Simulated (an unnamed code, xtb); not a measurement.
# Relative energy of two isomers of C3H9B2FO

We compare I, `COB(F)B(C)C`, a singlet, with II, `BOBCCCF`, a singlet. Both are isolated molecules in the gas phase, relaxed with r2SCAN-D4/def2-SVP; the shapes shown needn't be the lowest conformers.

I (Å):

```xyz
16

C     1.3399    0.7606    3.5773
C     1.7900    0.7581   -1.4341
C    -0.8470    0.7876   -0.7825
B     1.0553    1.4140    1.2374
B     0.6562    0.9780   -0.3684
F     1.4392    2.6709    1.5572
O     0.9969    0.4892    2.2257
H     0.4624    0.5693    4.2142
H     1.6698    1.8010    3.7178
H     2.1476    0.0784    3.8844
H     1.4881    0.1781   -2.3217
H     2.7484    0.3788   -1.0461
H     2.0070    1.7870   -1.7938
H    -1.0757   -0.2420   -0.4318
H    -1.5733    1.4343   -0.2652
H    -1.0396    0.7980   -1.8679
```

II (Å):

```xyz
16

C     0.7008   -1.1536    0.7393
C     0.2657   -1.9753   -0.4711
C     0.8559   -3.3684   -0.4712
B    -1.4976    1.2003   -1.0900
B     0.1396    0.3107    0.8349
F     0.4315   -4.0693   -1.5853
O    -0.6827    0.7908   -0.1126
H    -1.0136    1.7385   -2.0593
H    -2.6875    1.0222   -0.9637
H     0.4237    1.0492    1.7533
H     0.4300   -1.6643    1.6861
H     1.8062   -1.0799    0.7949
H     0.5622   -1.4714   -1.4081
H    -0.8347   -2.0634   -0.5041
H     1.9615   -3.3282   -0.4856
H     0.5455   -3.9281    0.4313
```

Quicker runs give these differences E(II) − E(I): GFN2-xTB −23.5 kcal/mol; HF/STO-3G +9.5 kcal/mol (at GFN2-xTB geometries); r2SCAN-D4/def2-SVP//GFN2-xTB +24.7 kcal/mol.

**Question.** Which of the two would you expect CCSD(T)/def2-SVP + ΔMP2/def2-TZVPP electronic energies to favour?

**Answer.** Structure I; the calculation gives E(II) − E(I) = +22.4 kcal/mol.

The same difference at several levels:

```csv
level,geometry,E(II) − E(I) (kcal/mol),departure from the last row (kcal/mol),"job, with rough time for the two"
GFN2-xTB,GFN2-xTB,−23.5,−45.9,optimisation
HF/STO-3G,GFN2-xTB,+9.5,−12.9,"single point, 0.34 s"
r2SCAN-D4/def2-SVP//GFN2-xTB,GFN2-xTB,+24.7,+2.3,"single point, 3.5 s"
r2SCAN-D4/def2-SVP,r2SCAN-D4/def2-SVP,+22.0,−0.4,"optimisation, 55 s"
HF/def2-SVP,r2SCAN-D4/def2-SVP,+19.2,−3.2,part of the CCSD(T) run
MP2/def2-SVP,r2SCAN-D4/def2-SVP,+20.7,−1.7,part of the CCSD(T) run
CCSD(T)/def2-SVP,r2SCAN-D4/def2-SVP,+20.3,−2.1,single point
CCSD(T)/def2-SVP + ΔMP2/def2-TZVPP,r2SCAN-D4/def2-SVP,+22.4,,"single point, 76 s"
```

As drawn, II has 1 B–O, 2 C–C, 1 C–F, 3 B–H in place of 1 C–O, 1 B–F, 1 B–B, 1 C–B, 3 C–H.

GFN2-xTB puts the two in the other order. The largest departure from CCSD(T)/def2-SVP + ΔMP2/def2-TZVPP is that of GFN2-xTB, 45.9 kcal/mol. The last row adds to CCSD(T) the change of the MP2 difference between the two basis sets, here +2.1 kcal/mol.

With thermal terms from frequencies at re-optimised GFN2-xTB minima (ideal gas, soft modes damped towards free rotors, one conformer each, 298.15 K, 1 atm): the zero-point term adds −0.5 kcal/mol; ΔH is +21.0 and ΔG +22.9 kcal/mol.

The correlated steps freeze 7 core orbitals. Run with the unnamed code, xtb 6.7.1; the last row on 4 threads of Arm Neoverse V1 on a shared host.

Wall times with 16 atoms in the input: unnamed code (10 runs), 0.16 to 38 s each. They ran on 4 threads of Arm Neoverse V1. Each time covers all that its run computed. The machines were shared with other jobs. The unnamed code was a development build.
